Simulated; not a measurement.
All-electron atom: Md5+ in [Hg] 5f(5/2: 6, 7/2: 5) 6p(1/2: 2, 3/2: 3) (not the ground configuration). Method: Dirac Kohn-Sham, relativistic LDA (MacDonald-Vosko exchange, VWN5 correlation), spin-unpolarised, spherical densities, finite nucleus; Fermi nuclear charge, rms radius 5.89 fm (estimated from 0.836 A^(1/3) + 0.57 fm); computed with a radial shooting solver on a logarithmic mesh with Libxc functionals.

X-ray form factor f0, the Fourier transform of the density (f0(0) = 96):

sin(theta)/lambda (1/angstrom),f0 (electrons)
0.05,95.262
0.1,93.141
0.15,89.893
0.2,85.869
0.25,81.435
0.3,76.906
0.4,68.392
0.5,61.174
0.6,55.252
0.8,46.243
1,39.656
1.25,33.395
1.5,28.370
2,20.724

Time and hardware: the calculation behind this took 0.15 s of wall time on one thread (processor not recorded).
